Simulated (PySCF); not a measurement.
Two-photon absorption: 4,4-dimethylpent-2-ynenitrile (CC(C)(C)C#CC#N, C7H9N)

Geometry (Å), atoms numbered from 1 in this order:
```xyz
17

C    -1.538    0.060    1.401
C    -0.797   -0.047    0.059
C    -1.508    0.802   -1.007
C    -0.728   -1.514   -0.392
C     0.566    0.458    0.231
C     1.699    0.879    0.374
C     2.978    1.354    0.536
N     4.061    1.757    0.672
H    -2.566   -0.317    1.286
H    -1.588    1.104    1.744
H    -1.037   -0.534    2.179
H    -2.536    0.434   -1.146
H    -0.986    0.744   -1.973
H    -1.557    1.858   -0.705
H    -1.748   -1.906   -0.527
H    -0.215   -2.136    0.356
H    -0.191   -1.611   -1.347
```

Computed with TDDFT CAM-B3LYP/aug-cc-pVDZ excited states, vertical, gas phase (PySCF). Geometry: PBE0-D3(BJ)/def2-SVP.

Singlets 2 and 3, 4 and 5 lie within 0.01 eV of each other, so their separate moments and overlaps can depend on how they mix.

(1) How strongly do the lowest singlets absorb one photon, and two photons of half the energy?

Results:

(1) δ for parallel linear polarisation; σ at the peak of a Lorentzian of half width 0.1 eV, single beam; Ω is circular over linear.
| state | E (eV) | f | photon λ (nm) | δ (au) | σ (GM) | Ω | main |
| --- | --- | --- | --- | --- | --- | --- | --- |
| S1 | 5.11 | 0.000 | 486 | <0.1 | 0.00 | – | HOMO→LUMO 0.44, HOMO−1→LUMO+1 0.44 |
| S2 | 5.33 | 0.001 | 465 | <0.1 | 0.00 | – | HOMO−1→LUMO 0.46, HOMO→LUMO+1 0.46 |
| S3 | 5.33 | 0.001 | 465 | <0.1 | 0.00 | – | HOMO−1→LUMO+1 0.46, HOMO→LUMO 0.46 |
| S4 | 7.24 | 0.019 | 343 | 16.2 | 0.31 | 1.50 | HOMO→LUMO+2 0.63, HOMO→LUMO+5 0.23 |
| S5 | 7.24 | 0.019 | 343 | 16.2 | 0.31 | 1.50 | HOMO−1→LUMO+2 0.63, HOMO−1→LUMO+5 0.23 |
| S6 | 7.72 | 0.000 | 321 | <0.1 | 0.00 | – | HOMO−7→LUMO 0.29, HOMO−8→LUMO+1 0.29 |

The PySCF run behind this (17 atoms in its input) took 2.2 min of wall time on one thread of Intel Xeon at 2.7 GHz. The host was shared with other jobs, which can slow a run.
